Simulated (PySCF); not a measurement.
S2 (SMILES S=S), triplet, geometry from GFN2-xTB.

Input for PySCF:
```python
from pyscf import gto, scf, cc

mol = gto.M(
    atom='''
S    -0.000000   -0.000000   -0.950021
S     0.000000    0.000000    0.950021
''',
    basis='def2-svp',
    charge=0,
    spin=2,
    verbose=4,
)

mf = scf.UHF(mol)
mf.kernel()

mycc = cc.CCSD(mf)
mycc.kernel()
et = mycc.ccsd_t()
print('E(CCSD(T)) = %.10f' % (mycc.e_tot + et))
```

### Question
What does this run give for the SCF-reference dipole moment, SCF-reference HOMO energy, SCF-reference <S^2>, coupled-cluster correlation energy (without the perturbative part), total energy?

### Answer

```yaml
SCF-reference dipole moment: 0.00 D
SCF-reference HOMO energy: -10.26 eV
SCF-reference <S^2>: 2.026
coupled-cluster correlation energy (without the perturbative part): -0.2726 Eh
total_energy: -795.084209 Ha
```

These values belong to the state on which the SCF converged, which isn't shown to be the lowest.
